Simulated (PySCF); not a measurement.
A PySCF script (with the pyscf-properties extension) for the NMR shieldings of `InChI=1S/C5H9BF2Si/c1-4(2)5(3-9-5)6(7)8/h1,3,9H2,2H3/t5-/m1/s1`, on a GFN2-xTB geometry:

```python
import basis_set_exchange as bse
import numpy as np
from pyscf import gto, dft
from pyscf.prop import nmr

atoms = """
C     1.563323   -0.601982    1.271430
C     0.960391   -0.074418    0.213353
C     1.694867    0.825628   -0.737227
C    -0.463548   -0.329611   -0.123731
B    -0.818252   -0.950597   -1.473034
F    -0.009638   -1.048033   -2.523453
F    -2.046562   -1.407259   -1.726963
C    -1.455742   -0.587895    1.030940
Si   -1.695893    1.119415    0.319657
H     2.598420   -0.398805    1.485541
H     1.068256   -1.274193    1.950354
H     2.721195    0.975942   -0.413518
H     1.703934    0.392063   -1.734812
H     1.196490    1.793137   -0.802333
H    -2.190458   -1.357571    0.836739
H    -1.002882   -0.700330    2.005441
H    -2.793910    1.404439   -0.583066
H    -1.038749    2.226387    0.993025
"""
names = dict.fromkeys(["C", "B", "F", "Si", "H"], "pcSseg-1")
basis = {el: gto.basis.parse(bse.get_basis(n, elements=[el], fmt="nwchem")) for el, n in names.items()}
mol = gto.M(atom=atoms, basis=basis, charge=0, verbose=0)
mf = dft.RKS(mol, xc="PBE0")
mf.grids.level = 2
mf.grids.alignment = dft.numint.BLKSIZE   # the property module wants whole blocks of grid points
mf.conv_tol = 1e-9
mf.kernel()

calc = nmr.RKS(mf)   # GIAO
C = mf.mo_coeff
Co = C[:, mf.mo_occ > 0]
resp = mf.gen_response(singlet=True, hermi=2)
def vind(x):   # induced exchange potential for any number of trial vectors
    d = np.einsum("pi,xij,qj->xpq", C, 2 * x.reshape(-1, C.shape[1], Co.shape[1]), Co, optimize=True)
    return np.einsum("xpq,pi,qj->xij", resp(d - d.transpose(0, 2, 1)), C, Co, optimize=True).ravel()
mo1, _ = nmr.rhf.solve_mo1(calc, with_cphf=vind)
sigma = calc.kernel(mo1)
for i, s in enumerate(sigma):   # ppm
    w = np.linalg.eigvalsh((s + s.T) / 2)
    print("%2d %-2s iso %8.1f  s11 %8.1f  s22 %8.1f  s33 %8.1f" % (i, mol.atom_pure_symbol(i), w.mean(), *w))
```

Q: Give the expected output.

A: 
```
 0 C  iso     71.4  s11    -34.3  s22     93.7  s33    154.7
 1 C  iso     34.5  s11    -84.7  s22     31.0  s33    157.1
 2 C  iso    156.9  s11    133.9  s22    149.5  s33    187.2
 3 C  iso    165.0  s11    124.6  s22    158.6  s33    211.8
 4 B  iso     74.0  s11     41.8  s22     80.0  s33    100.3
 5 F  iso    258.9  s11    104.5  s22    300.9  s33    371.3
 6 F  iso    263.7  s11    118.1  s22    307.4  s33    365.5
 7 C  iso    177.4  s11    154.5  s22    183.2  s33    194.4
 8 Si iso    475.7  s11    360.8  s22    395.8  s33    670.6
 9 H  iso     26.5  s11     23.7  s22     24.9  s33     31.0
10 H  iso     26.7  s11     23.1  s22     24.5  s33     32.4
11 H  iso     29.8  s11     25.4  s22     27.9  s33     36.0
12 H  iso     28.8  s11     23.8  s22     29.4  s33     33.2
13 H  iso     30.0  s11     25.4  s22     30.3  s33     34.3
14 H  iso     30.1  s11     24.2  s22     27.2  s33     39.1
15 H  iso     30.1  s11     24.3  s22     27.8  s33     38.3
16 H  iso     28.8  s11     23.4  s22     26.6  s33     36.4
17 H  iso     29.3  s11     24.1  s22     27.2  s33     36.5
```

These numbers come from an equivalent density-fitted implementation of the same equations, which agrees with the script to about 0.01 ppm for H and up to a few tenths of a ppm for heavy atoms, so last digits may differ.

Size and cost of the density-fitted run: 205 basis functions, 77 s wall time on 1 thread of an Arm Neoverse N1, shared host; peak memory 0.84 GiB.
